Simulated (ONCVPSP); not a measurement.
**Transferability test, ONCV potential for hafnium (Hf)**

- Element: Hf
- Generator: ONCVPSP 4.0.1
- Type: optimised norm-conserving Vanderbilt (ONCV)
- Functional: PBEsol
- Relativity: scalar-relativistic
- Frozen core: [Kr] 4d10 4f14
- Valence charge: 12
- Reference configuration: 5s2 5p6 5d2 (charge +2)
- Partial waves: 5s: rc 1.15 bohr, ncon 5, nbas 8, qcut 4.7 1/bohr, 2 projectors, debl 2.3 Ha; 5p: rc 2.00 bohr, ncon 4, nbas 8, qcut 7.3 1/bohr, 1 projector; 5d: rc 2.70 bohr, ncon 5, nbas 9, qcut 5.3 1/bohr, 2 projectors, debl 0.4 Ha; f scattering state at 0.02 Ha: rc 2.95 bohr, ncon 4, nbas 9, qcut 4.3 1/bohr, 2 projectors, debl 2.5 Ha
- Local potential: polynomial inside 0.90 bohr (lpopt 5, dvloc0 0 Ha)
- Core correction: Teter function, fcfact 5.75, rcfact 1

In the s channel the program set the typed energies aside and used -3.018, 0.250 Ha. In the d channel the program set the typed energies aside and used -0.613, 0.250 Ha.

Energies are relative to the spin-unpolarised reference configuration 5s2 5p6 5d2; without spin polarisation the order of configurations can differ from experiment. Not all tests gave a result: 1 of 4 tests not solved or not reliable.

```tsv
valence configuration	charge	ΔE all-electron (eV)	error AE − PS (meV)
5s2 5p6 5d2 6s2	0	-22.172	+47
5s2 5p6 5d2 6s1	+1	-14.163	+20
5s2 5p6 5d1	+3	21.775	-0.8
```

Note: ghosts flagged at negative energy: s at -76.1 eV, p at -24.0 eV (a further GHOST(-) flag falls on a real empty level of the atom); GHOST(+) flagged for d at 62.0 eV, f at 538.7 eV. A true bound ghost makes a file unfit for plane-wave use.

The ONCVPSP run behind this needed 4.5 s of wall time on one thread (processor not recorded).
